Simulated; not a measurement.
Molecular dynamics of Cl$_{2}$GeH$_{2}$

input.yaml

```yaml
crystal:
  periodic: [false, false, false]
  atoms:
    - { symbol: Ge, position_ang: [0.008866, -0.014776, -0.011683] }
    - { symbol: Cl, position_ang: [0.003881, -0.006541, 2.156153] }
    - { symbol: H, position_ang: [1.46671, 0.053253, -0.485275] }
    - { symbol: Cl, position_ang: [-1.014564, 1.758004, -0.725379] }
    - { symbol: H, position_ang: [-0.778893, -1.24324, -0.485517] }
basis:
  gaussian: { orbitals: def2-SVP }
hamiltonian:
  xc: b3lyp
md:
  timestep: 0.5
  n_steps: 150
  ensemble: nvt_langevin
  temperature: 400.0
  initial_velocities: maxwell_boltzmann
  seed: 4316
  friction: 0.02
```

Launched with:

```bash
$ dft run input.yaml --threads 1 --pin off --max-ram 2048MiB --backend cpu --events-out ev --progress --plain --runs-dir out
```

It starts from a relaxed structure.

Output, in part (one step line in 2, the closing report, with atoms numbered from 0):

```
md step     0: t =     0.00 fs  T =   320.0 K  F+E_penalty+E_count = -81585.25900211 eV  E_kin = 0.206816 eV  (26 SCF iters)
md step     2: t =     1.00 fs  T =   243.7 K  F+E_penalty+E_count = -81585.24548571 eV  E_kin = 0.157488 eV  (26 SCF iters)
md step     4: t =     2.00 fs  T =   218.6 K  F+E_penalty+E_count = -81585.21860109 eV  E_kin = 0.141283 eV  (26 SCF iters)
md step     6: t =     3.00 fs  T =   125.2 K  F+E_penalty+E_count = -81585.19462202 eV  E_kin = 0.080921 eV  (23 SCF iters)
md step     8: t =     4.00 fs  T =   113.8 K  F+E_penalty+E_count = -81585.18424604 eV  E_kin = 0.073568 eV  (22 SCF iters)
md step    10: t =     5.00 fs  T =    89.6 K  F+E_penalty+E_count = -81585.18817002 eV  E_kin = 0.057902 eV  (22 SCF iters)
md step    12: t =     6.00 fs  T =   123.6 K  F+E_penalty+E_count = -81585.20431139 eV  E_kin = 0.079851 eV  (23 SCF iters)
md step    14: t =     7.00 fs  T =   211.7 K  F+E_penalty+E_count = -81585.22013735 eV  E_kin = 0.136840 eV  (26 SCF iters)
md step    16: t =     8.00 fs  T =   191.2 K  F+E_penalty+E_count = -81585.22150169 eV  E_kin = 0.123551 eV  (26 SCF iters)
md step    18: t =     9.00 fs  T =   144.7 K  F+E_penalty+E_count = -81585.21123800 eV  E_kin = 0.093522 eV  (23 SCF iters)
md step    20: t =    10.00 fs  T =   166.9 K  F+E_penalty+E_count = -81585.19891213 eV  E_kin = 0.107870 eV  (23 SCF iters)
md step    22: t =    11.00 fs  T =   110.4 K  F+E_penalty+E_count = -81585.18539373 eV  E_kin = 0.071372 eV  (23 SCF iters)
md step    24: t =    12.00 fs  T =   101.8 K  F+E_penalty+E_count = -81585.17671887 eV  E_kin = 0.065786 eV  (22 SCF iters)
md step    26: t =    13.00 fs  T =   126.9 K  F+E_penalty+E_count = -81585.17420750 eV  E_kin = 0.082000 eV  (23 SCF iters)
md step    28: t =    14.00 fs  T =   173.8 K  F+E_penalty+E_count = -81585.17724539 eV  E_kin = 0.112332 eV  (23 SCF iters)
md step    30: t =    15.00 fs  T =   160.6 K  F+E_penalty+E_count = -81585.17974661 eV  E_kin = 0.103793 eV  (23 SCF iters)
md step    32: t =    16.00 fs  T =   153.6 K  F+E_penalty+E_count = -81585.17763871 eV  E_kin = 0.099284 eV  (23 SCF iters)
md step    34: t =    17.00 fs  T =   108.7 K  F+E_penalty+E_count = -81585.17550737 eV  E_kin = 0.070235 eV  (24 SCF iters)
md step    36: t =    18.00 fs  T =   133.2 K  F+E_penalty+E_count = -81585.17404141 eV  E_kin = 0.086087 eV  (22 SCF iters)
md step    38: t =    19.00 fs  T =   171.9 K  F+E_penalty+E_count = -81585.17310590 eV  E_kin = 0.111083 eV  (24 SCF iters)
md step    40: t =    20.00 fs  T =   194.6 K  F+E_penalty+E_count = -81585.17336808 eV  E_kin = 0.125782 eV  (23 SCF iters)
md step    42: t =    21.00 fs  T =   192.6 K  F+E_penalty+E_count = -81585.17145116 eV  E_kin = 0.124500 eV  (23 SCF iters)
md step    44: t =    22.00 fs  T =   197.9 K  F+E_penalty+E_count = -81585.16535748 eV  E_kin = 0.127885 eV  (26 SCF iters)
md step    46: t =    23.00 fs  T =   177.1 K  F+E_penalty+E_count = -81585.16088253 eV  E_kin = 0.114435 eV  (23 SCF iters)
md step    48: t =    24.00 fs  T =   212.6 K  F+E_penalty+E_count = -81585.16108010 eV  E_kin = 0.137427 eV  (22 SCF iters)
md step    50: t =    25.00 fs  T =   196.4 K  F+E_penalty+E_count = -81585.15955811 eV  E_kin = 0.126952 eV  (26 SCF iters)
md step    52: t =    26.00 fs  T =   175.2 K  F+E_penalty+E_count = -81585.15228121 eV  E_kin = 0.113225 eV  (23 SCF iters)
md step    54: t =    27.00 fs  T =   143.8 K  F+E_penalty+E_count = -81585.14236690 eV  E_kin = 0.092925 eV  (23 SCF iters)
md step    56: t =    28.00 fs  T =   157.7 K  F+E_penalty+E_count = -81585.13297694 eV  E_kin = 0.101901 eV  (23 SCF iters)
md step    58: t =    29.00 fs  T =   140.8 K  F+E_penalty+E_count = -81585.12936705 eV  E_kin = 0.091013 eV  (24 SCF iters)
md step    60: t =    30.00 fs  T =   162.9 K  F+E_penalty+E_count = -81585.13490449 eV  E_kin = 0.105313 eV  (23 SCF iters)
md step    62: t =    31.00 fs  T =   142.6 K  F+E_penalty+E_count = -81585.14873565 eV  E_kin = 0.092165 eV  (22 SCF iters)
md step    64: t =    32.00 fs  T =   210.5 K  F+E_penalty+E_count = -81585.16780061 eV  E_kin = 0.136066 eV  (23 SCF iters)
md step    66: t =    33.00 fs  T =   233.6 K  F+E_penalty+E_count = -81585.18588841 eV  E_kin = 0.150959 eV  (24 SCF iters)
md step    68: t =    34.00 fs  T =   213.8 K  F+E_penalty+E_count = -81585.19530688 eV  E_kin = 0.138156 eV  (23 SCF iters)
md step    70: t =    35.00 fs  T =   227.8 K  F+E_penalty+E_count = -81585.19779087 eV  E_kin = 0.147233 eV  (22 SCF iters)
md step    72: t =    36.00 fs  T =   283.5 K  F+E_penalty+E_count = -81585.19866308 eV  E_kin = 0.183215 eV  (23 SCF iters)
md step    74: t =    37.00 fs  T =   299.9 K  F+E_penalty+E_count = -81585.20333644 eV  E_kin = 0.193801 eV  (23 SCF iters)
md step    76: t =    38.00 fs  T =   313.5 K  F+E_penalty+E_count = -81585.21028661 eV  E_kin = 0.202646 eV  (23 SCF iters)
md step    78: t =    39.00 fs  T =   262.4 K  F+E_penalty+E_count = -81585.21490984 eV  E_kin = 0.169577 eV  (23 SCF iters)
md step    80: t =    40.00 fs  T =   252.8 K  F+E_penalty+E_count = -81585.21524452 eV  E_kin = 0.163353 eV  (23 SCF iters)
md step    82: t =    41.00 fs  T =   258.3 K  F+E_penalty+E_count = -81585.21265870 eV  E_kin = 0.166968 eV  (23 SCF iters)
md step    84: t =    42.00 fs  T =   204.0 K  F+E_penalty+E_count = -81585.20810595 eV  E_kin = 0.131846 eV  (22 SCF iters)
md step    86: t =    43.00 fs  T =   216.1 K  F+E_penalty+E_count = -81585.20246182 eV  E_kin = 0.139671 eV  (22 SCF iters)
md step    88: t =    44.00 fs  T =   187.3 K  F+E_penalty+E_count = -81585.19741332 eV  E_kin = 0.121064 eV  (22 SCF iters)
md step    90: t =    45.00 fs  T =   216.1 K  F+E_penalty+E_count = -81585.19500989 eV  E_kin = 0.139646 eV  (26 SCF iters)
md step    92: t =    46.00 fs  T =   243.6 K  F+E_penalty+E_count = -81585.19381794 eV  E_kin = 0.157414 eV  (22 SCF iters)
md step    94: t =    47.00 fs  T =   177.9 K  F+E_penalty+E_count = -81585.19466986 eV  E_kin = 0.114993 eV  (22 SCF iters)
md step    96: t =    48.00 fs  T =   218.9 K  F+E_penalty+E_count = -81585.19598469 eV  E_kin = 0.141450 eV  (22 SCF iters)
md step    98: t =    49.00 fs  T =   210.0 K  F+E_penalty+E_count = -81585.19617560 eV  E_kin = 0.135741 eV  (22 SCF iters)
md step   100: t =    50.00 fs  T =   193.5 K  F+E_penalty+E_count = -81585.19497137 eV  E_kin = 0.125056 eV  (22 SCF iters)
md step   102: t =    51.00 fs  T =   170.2 K  F+E_penalty+E_count = -81585.19664810 eV  E_kin = 0.110009 eV  (23 SCF iters)
md step   104: t =    52.00 fs  T =   174.2 K  F+E_penalty+E_count = -81585.19970996 eV  E_kin = 0.112612 eV  (22 SCF iters)
md step   106: t =    53.00 fs  T =   191.8 K  F+E_penalty+E_count = -81585.20007634 eV  E_kin = 0.123952 eV  (22 SCF iters)
md step   108: t =    54.00 fs  T =   228.6 K  F+E_penalty+E_count = -81585.19651323 eV  E_kin = 0.147774 eV  (22 SCF iters)
md step   110: t =    55.00 fs  T =   288.7 K  F+E_penalty+E_count = -81585.19440396 eV  E_kin = 0.186564 eV  (22 SCF iters)
md step   112: t =    56.00 fs  T =   244.1 K  F+E_penalty+E_count = -81585.19554779 eV  E_kin = 0.157777 eV  (22 SCF iters)
md step   114: t =    57.00 fs  T =   223.9 K  F+E_penalty+E_count = -81585.19900048 eV  E_kin = 0.144732 eV  (25 SCF iters)
md step   116: t =    58.00 fs  T =   224.6 K  F+E_penalty+E_count = -81585.20259931 eV  E_kin = 0.145139 eV  (22 SCF iters)
md step   118: t =    59.00 fs  T =   251.8 K  F+E_penalty+E_count = -81585.20344788 eV  E_kin = 0.162732 eV  (22 SCF iters)
md step   120: t =    60.00 fs  T =   290.0 K  F+E_penalty+E_count = -81585.19752955 eV  E_kin = 0.187451 eV  (26 SCF iters)
md step   122: t =    61.00 fs  T =   259.2 K  F+E_penalty+E_count = -81585.18424462 eV  E_kin = 0.167497 eV  (22 SCF iters)
md step   124: t =    62.00 fs  T =   238.6 K  F+E_penalty+E_count = -81585.17244646 eV  E_kin = 0.154202 eV  (22 SCF iters)
md step   126: t =    63.00 fs  T =   208.8 K  F+E_penalty+E_count = -81585.16335159 eV  E_kin = 0.134948 eV  (22 SCF iters)
md step   128: t =    64.00 fs  T =   193.0 K  F+E_penalty+E_count = -81585.15329238 eV  E_kin = 0.124749 eV  (22 SCF iters)
md step   130: t =    65.00 fs  T =   192.4 K  F+E_penalty+E_count = -81585.14291662 eV  E_kin = 0.124318 eV  (22 SCF iters)
md step   132: t =    66.00 fs  T =   198.7 K  F+E_penalty+E_count = -81585.13756982 eV  E_kin = 0.128417 eV  (22 SCF iters)
md step   134: t =    67.00 fs  T =   251.7 K  F+E_penalty+E_count = -81585.13488745 eV  E_kin = 0.162652 eV  (22 SCF iters)
md step   136: t =    68.00 fs  T =   246.9 K  F+E_penalty+E_count = -81585.13641224 eV  E_kin = 0.159604 eV  (22 SCF iters)
md step   138: t =    69.00 fs  T =   275.8 K  F+E_penalty+E_count = -81585.14072126 eV  E_kin = 0.178225 eV  (22 SCF iters)
md step   140: t =    70.00 fs  T =   328.0 K  F+E_penalty+E_count = -81585.14403119 eV  E_kin = 0.211962 eV  (22 SCF iters)
md step   142: t =    71.00 fs  T =   314.4 K  F+E_penalty+E_count = -81585.14419934 eV  E_kin = 0.203219 eV  (22 SCF iters)
md step   144: t =    72.00 fs  T =   386.4 K  F+E_penalty+E_count = -81585.14166151 eV  E_kin = 0.249734 eV  (23 SCF iters)
md step   146: t =    73.00 fs  T =   348.3 K  F+E_penalty+E_count = -81585.14629873 eV  E_kin = 0.225127 eV  (23 SCF iters)
md step   148: t =    74.00 fs  T =   395.4 K  F+E_penalty+E_count = -81585.15690202 eV  E_kin = 0.255519 eV  (23 SCF iters)
md step   150: t =    75.00 fs  T =   350.0 K  F+E_penalty+E_count = -81585.17198087 eV  E_kin = 0.226197 eV  (26 SCF iters)
Total energy: -81585.17219791 eV, -2998.1997778574 hartree
Atom 0 at    -0.057116    -0.085952    -0.030778 Å, force     1.141222    -0.639013     0.144462 eV/Å
Atom 1 at     0.175246    -0.056835     2.147981 Å, force    -0.124622     0.077131    -0.371402 eV/Å
Atom 2 at     1.394420    -0.182880    -0.640478 Å, force    -0.609281     0.042021     0.287509 eV/Å
Atom 3 at    -1.009725     1.632452    -0.812489 Å, force    -0.325345     0.991513    -0.165350 eV/Å
Atom 4 at    -1.015443    -1.184318    -0.443666 Å, force    -0.081973    -0.471653     0.104781 eV/Å
Dipole moment:     0.091045    -0.242647    -0.224719 e Å
```

All steps were run. The mean temperature of the second half is 38 % below the set value. A run of 0.075 ps of so small a system gives no equilibrium averages.

The same pairs are bonded in the first frame and the last. Pairs count as bonded within 1.25 times the sum of covalent radii (0.12 Å more for H–H).

Last frame:

```xyz
5
Properties=species:S:1:pos:R:3
Ge -0.057 -0.086 -0.031
Cl 0.175 -0.057 2.148
H 1.394 -0.183 -0.640
Cl -1.010 1.633 -0.812
H -1.015 -1.184 -0.444
```

Run time: 5.5 min on 1 thread of Arm Neoverse V2, with other jobs on the host, peak memory 0.15 GiB.
